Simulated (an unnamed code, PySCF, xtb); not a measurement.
Gas-phase reaction 6 R1 + R2 → 3 P1 + 4 P2, each structure at its B3LYP-D3(BJ)/def2-SVP stationary point, reached from a drawn start (curvature not checked).
R1: H2 (SMILES [H][H]), charge 0, multiplicity 1.
P1, H2O (SMILES O) (charge 0, multiplicity 1):
```xyz
3

O      0.000     0.000     0.401
H      0.000     0.757    -0.200
H      0.000    -0.757    -0.200
```
P2, SiH4 (SMILES [SiH4]) (charge 0, multiplicity 1):
```tsv
atom	x (Å)	y (Å)	z (Å)
Si	0.0000	0.0000	0.0000
H	0.8605	0.8605	0.8605
H	-0.8605	-0.8605	0.8605
H	-0.8605	0.8605	-0.8605
H	0.8605	-0.8605	-0.8605
```
R2: H10O3Si4 (SMILES [SiH3]O[SiH](O[SiH3])O[SiH3]), charge 0, multiplicity 1.

P less R. No zero-point or thermal terms. One arrangement of each flexible species, with no search for the lowest.

Frozen-core correlation throughout. CBS: X⁻³ extrapolation of the correlation energy, Hartree–Fock from the larger set.

Programs: unnamed code (Gaussian orbitals); PySCF for the D3/D4 terms; xtb for the GFN methods. No computed number here is a measurement.

The comparison value is 118.85 kcal/mol (MP2/CBS(cc-pV(T+d)Z, cc-pV(Q+d)Z) + ΔCCSD(T)/cc-pV(D+d)Z). It is a level with limits of its own, not the exact answer.

### Question
Order these levels by how close they come to the comparison value for the reaction energy, closest first: BLYP-D3(BJ)/def2-TZVPP, HF/cc-pV(Q+d)Z, PBE-D3(BJ)/def2-TZVPP, GFN2-xTB, r2SCAN-D4/def2-TZVPP. Give each level's value less the comparison value.

### Answer
GFN2-xTB (0.76 kcal/mol), BLYP-D3(BJ)/def2-TZVPP (1.24 kcal/mol), r2SCAN-D4/def2-TZVPP (3.38 kcal/mol), HF/cc-pV(Q+d)Z (-5.82 kcal/mol), PBE-D3(BJ)/def2-TZVPP (-11.92 kcal/mol)

The unnamed code is a quantum-chemistry and plane-wave program.
